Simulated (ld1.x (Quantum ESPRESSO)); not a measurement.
silver (Ag): TM pseudisation with PBE, non-relativistic reference atom.

```json
{
 "Element": "Ag (Z = 47)",
 "Generator": "ld1.x (Quantum ESPRESSO) 7.5",
 "Type": "norm-conserving Troullier–Martins (Kleinman–Bylander form)",
 "Functional": "PBE",
 "Relativity": "non-relativistic",
 "Frozen core": "[Kr]",
 "Valence charge": "11",
 "Reference configuration": "4d10 5s0 5p0 (charge +1)",
 "Partial waves": "5s (bound, empty): rc 2.00 bohr; 5p (bound, empty): rc 2.35 bohr; 4d (bound): rc 1.20 bohr",
 "Local potential": "the d channel",
 "Core correction": "Bessel-smoothed model core inside 0.90 bohr"
}
```

All-electron outer shells of the reference configuration (PBE, non-relativistic, ld1.x):

```tsv
shell	level (eV)	outermost node (bohr)	outermost maximum (bohr)
4p	-64.71	0.45	0.89
4d	-15.87	0.43	1.03
5s	-10.55	1.15	2.49
5p	-6.12	1.26	3.16
```

(1) Estimate the cutoffs (Ry, on a coarse ladder) from which the occupation-weighted sum of valence levels, in a spherical-Bessel basis at the reference potential, stays within 10 and 1 mRy of its value at 400 Ry.

(2) Does the potential have ghost states?

(3) Tests: 4d10 5s1 5p0; 4d9 5s0 5p0; 4d8 5s0 5p0; 4d10 5s0 5p1; 4d7 5s0 5p0; 4d9 5s1 5p1; 4d9 5s1 5p0. Which has the largest error in its energy relative to the reference configuration, and how large is it?

Results:

(1) 80 Ry and 100 Ry.

(2) Ghost states, extra bound levels that the all-electron valence spectrum of the same l lacks: s at -144.3 eV, p at -50.0 eV. A true bound ghost makes a file unfit for plane-wave use.

(3) 4d7 5s0 5p0, with -1148 meV (all-electron minus pseudo) on +111.40 eV.

Run time: the run behind this took 1.1 s of wall time on one thread (processor not recorded).
